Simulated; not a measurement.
The gradient vanishes at this geometry of C3H8ClSi (point group Cs).

```xyz
13

C     -0.4956     1.8376     0.0464
Si     0.0327     0.1009     0.3817
C      1.6412    -0.3034    -0.4900
C     -1.3329    -1.1176    -0.0191
Cl     0.4003    -0.0465     2.4487
H      0.2163     2.6413    -0.1608
H     -1.5375     2.1618     0.1174
H      1.9878    -1.3114    -0.2210
H      1.5089    -0.2633    -1.5820
H      2.4278     0.4124    -0.2123
H     -2.2520    -0.8703     0.5308
H     -1.5607    -1.1015    -1.0958
H     -1.0364    -2.1400     0.2559
```
Charge 0, spin multiplicity 2.

Q: Minimum or saddle, according to PBE/def2-TZVP, unrestricted as run?

A: Minimum. Vibrational wavenumbers (cm⁻¹): 82, 147, 158, 165, 173, 214, 226, 229, 458, 583, 633, 646, 679, 733, 745, 809, 817, 849, 1231, 1236, 1349, 1397, 1400, 1406, 1412, 2972, 2974, 3052, 3054, 3058, 3061, 3062, 3150. At this point <S²> = 0.75.
